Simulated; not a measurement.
The ruthenium ion Ru4+, 40 electrons, occupied as [Ar] 3d10 4s1 4p6 4d4 5p1 (not the ground configuration).

Method: scalar-relativistic Kohn-Sham, TASK exchange with Perdew-Wang LDA correlation, spin-polarised, spherical densities, finite nucleus; open shells are filled with parallel spins first (spin-orbit coupling, left out, can overturn this in heavy ions); meta-GGA in the generalised Kohn-Sham scheme; Fermi nuclear charge, rms radius 4.4809 fm; computed with a radial shooting solver on a logarithmic mesh with Libxc functionals.

Energy parts (hartree):
total: -4523.09158
kinetic: 4676.57584
electron-nucleus: -10822.35283
Hartree: 1753.30981
exchange-correlation: -130.62441

Orbitals (lengths in bohr, moments of r in powers of bohr; r(max) is where P^2 peaks; r(90%) holds 90 % of the orbital's charge):
| orbital | occ. | eigenvalue (hartree) | r(90%) | <r> | r(max) | <r^2> |
|---|---|---|---|---|---|---|
| 1s up | 1 | -810.3292 | 0.0600 | 0.03347 | 0.02172 | 0.001513 |
| 1s down | 1 | -810.3144 | 0.0600 | 0.03347 | 0.02172 | 0.001513 |
| 2s up | 1 | -119.2050 | 0.225 | 0.1458 | 0.1230 | 0.02508 |
| 2s down | 1 | -119.1519 | 0.225 | 0.1458 | 0.1230 | 0.02507 |
| 2p up | 3 | -106.9674 | 0.207 | 0.1271 | 0.09826 | 0.01974 |
| 2p down | 3 | -106.9235 | 0.207 | 0.1271 | 0.09825 | 0.01973 |
| 3s up | 1 | -23.16456 | 0.594 | 0.4026 | 0.3616 | 0.1857 |
| 3s down | 1 | -23.13050 | 0.593 | 0.4024 | 0.3618 | 0.1854 |
| 3p up | 3 | -19.11753 | 0.608 | 0.4027 | 0.3547 | 0.1887 |
| 3p down | 3 | -19.07715 | 0.606 | 0.4023 | 0.3549 | 0.1882 |
| 3d up | 5 | -12.58972 | 0.610 | 0.3836 | 0.3009 | 0.1763 |
| 3d down | 5 | -12.52908 | 0.608 | 0.3828 | 0.3012 | 0.1753 |
| 4s up | 1 | -5.20860 | 1.44 | 0.9987 | 0.9091 | 1.126 |
| 4p up | 3 | -4.02550 | 1.58 | 1.080 | 0.9679 | 1.327 |
| 4p down | 3 | -3.76007 | 1.58 | 1.079 | 0.9675 | 1.324 |
| 4d up | 4 | -2.25586 | 1.97 | 1.301 | 1.111 | 1.966 |
| 5p up | 1 | -1.26310 | 3.65 | 2.566 | 2.414 | 7.371 |

The highest occupied level is 5p up at -34.371 eV. Spin moment in Bohr magnetons: 6. The density falls to 0.001 e/bohr^3 at r = 3.70 bohr. The electron density at the nucleus is 1.124e+05 e/bohr^3 (large components only). Summed over all electrons, <r^2> = 27.75 bohr^2, which gives a Langevin (diamagnetic) susceptibility term of -22 x 10^-6 cm^3/mol. The spin density at the nucleus is 186.8 e/bohr^3 (1s 1.3, 2s -1.8, 3s 1.1, 4s 186.3).

Empty levels of this run are not shown, since the potential may be unsettled where no density lies.

Cost: the calculation behind this took 0.34 s of wall time on one thread (processor not recorded).
